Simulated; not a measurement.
Tuning the range parameter of LC-ωPBE so that −HOMO meets the ionisation energy; basis def2-SVP. System: Al(SMe2)Me3 (C₅H₁₅AlS). Total charge 0; singlet. Geometry: PBE-D4/def2-SVP. The ionised state is a doublet.

Geometry of the singlet:

```
atom   x (Å)   y (Å)   z (Å)
 Al1   0.383  -0.846   0.557
  S2  -0.808   0.293  -1.359
  C3   0.418   1.523  -1.903
  C4  -1.999   1.357  -0.488
  H5   0.813   2.087  -1.036
  H6  -0.036   2.207  -2.646
  H7   1.241   0.957  -2.377
  H8  -1.502   1.910   0.332
  H9  -2.475   2.056  -1.202
 H10  -2.767   0.684  -0.062
 C11   1.114   0.725   1.547
 H12   1.563   0.376   2.505
 H13   0.353   1.484   1.835
 H14   1.929   1.257   1.007
 C15   1.670  -1.925  -0.510
 H16   2.315  -2.530   0.165
 H17   2.363  -1.309  -1.124
 H18   1.169  -2.645  -1.193
 C19  -1.197  -1.761   1.351
 H20  -0.871  -2.431   2.178
 H21  -1.738  -2.407   0.626
 H22  -1.938  -1.062   1.797
```

```json
{"ω (1/bohr)": "0.1", "HOMO (eV)": "-7.02", "LUMO (eV)": "0.90", "vertical IE (eV)": "8.38", "HOMO + IE (eV)": "1.36"}
{"ω (1/bohr)": "0.15", "HOMO (eV)": "-7.65", "LUMO (eV)": "1.45", "vertical IE (eV)": "8.51", "HOMO + IE (eV)": "0.86"}
{"ω (1/bohr)": "0.2", "HOMO (eV)": "-8.19", "LUMO (eV)": "1.88", "vertical IE (eV)": "8.66", "HOMO + IE (eV)": "0.48"}
{"ω (1/bohr)": "0.3", "HOMO (eV)": "-9.04", "LUMO (eV)": "2.49", "vertical IE (eV)": "8.96", "HOMO + IE (eV)": "-0.08"}
```

(1) Where does the tuning condition hold?

Answers

(1) Near ω = 0.29 bohr⁻¹, by linear interpolation.

Timing: 8 timed runs behind this (inputs of 22 atoms) took 2.2 to 8 s of wall time each (median 4.4 s), on one NVIDIA H100 GPU, with 2 threads of AMD EPYC 7R13. Launch command: `dft run in.yaml --threads 2 --pin off --events-out ev --progress --plain --max-ram 22528MiB --backend cuda --devices 0, --max-vram 18GiB`. The hosts and some GPUs were shared, so the times are rough. The program was a development build.
